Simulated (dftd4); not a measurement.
H$_{2}$Be, triplet, geometry from GFN2-xTB (such geometries of metal compounds can be far from the true shape) (a higher spin typed on purpose: for a closed-shell molecule this is an excited state).

Here is a job for dftd4.
```
$ dftd4 mol.xyz --func r2scan --charge 0 --json dftd4.json --noedisp --property

# file mol.xyz
3

Be    -0.05315013     0.26940729     0.24031424
H      0.48591557    -1.04044807     0.16569329
H     -0.27331505    -0.03718111    -1.12695024
```

Problem. Estimate the dispersion energy that D4 for r2scan (dftd4 4.2.0) returns for this input.

Solution. -0.09 kcal/mol

Problem. What is the computed partial charges in atom order (D4 for r2scan)?

Solution. Be1 0.27, H2 -0.13, H3 -0.13
